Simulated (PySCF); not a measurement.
All of these have the formula C4H10N2OSi2. Theory: PySCF 2.14.0, density-fitted response routines, TDDFT CAM-B3LYP/def2-SVPD, vertical, gas phase, core orbitals frozen in the response. Geometries: PBE0-D3(BJ)/def2-SVP; one conformer of each isolated species. Triplets are in the Tamm–Dancoff approximation. 'Strongest' means the level of largest summed f among the lowest 10 singlets; it needn't be the same kind of state in each.

Question: Rank by computed lowest singlet excitation energy, highest first.
A. `N[Si@H](O[SiH3])n1cccc1`
B. `n1oc(cc1C)N([SiH3])[SiH3]`
C. `N#CCO[Si@H]1CC[SiH2]N1`
D. `CO[Si@@H]1C[C@H](C#N)[SiH2]N1`

Answer: D (6.73 eV), C (6.60 eV), A (5.93 eV), B (5.78 eV).

| SMILES | S1 (eV) | LUMO (eV) | f (strongest) | strongest (eV) | f (S1) | first f ≥ 0.01 (nm) | S1 mainly |
| --- | --- | --- | --- | --- | --- | --- | --- |
| CO[Si@@H]1C[C@H](C#N)[SiH2]N1 | 6.73 | 0.76 | 0.02 | 8.01 | 0.009 | 162 | H→L (66%) |
| N#CCO[Si@H]1CC[SiH2]N1 | 6.60 | 0.68 | 0.04 | 7.46 | 0.015 | 188 | H→L (76%) |
| N[Si@H](O[SiH3])n1cccc1 | 5.93 | 0.83 | 0.10 | 6.14 | 0.002 | 202 | H→L (77%) |
| Cc1cc(N([SiH3])[SiH3])on1 | 5.78 | 0.79 | 0.31 | 5.82 | 0.001 | 213 | H→L (93%) |

H and L stand for HOMO and LUMO.

Mean S1 by what the SMILES shows (count): a double or triple bond but no aromatic ring 6.67 eV (2); an aromatic ring 5.85 eV (2).

Time and hardware: 4 timed runs behind this (TDDFT CAM-B3LYP/def2-SVPD; inputs of 19 atoms) took 6 to 16 min of wall time each, on one thread of Arm Neoverse N1 or Arm Neoverse V2. The hosts were shared, so the times are rough.
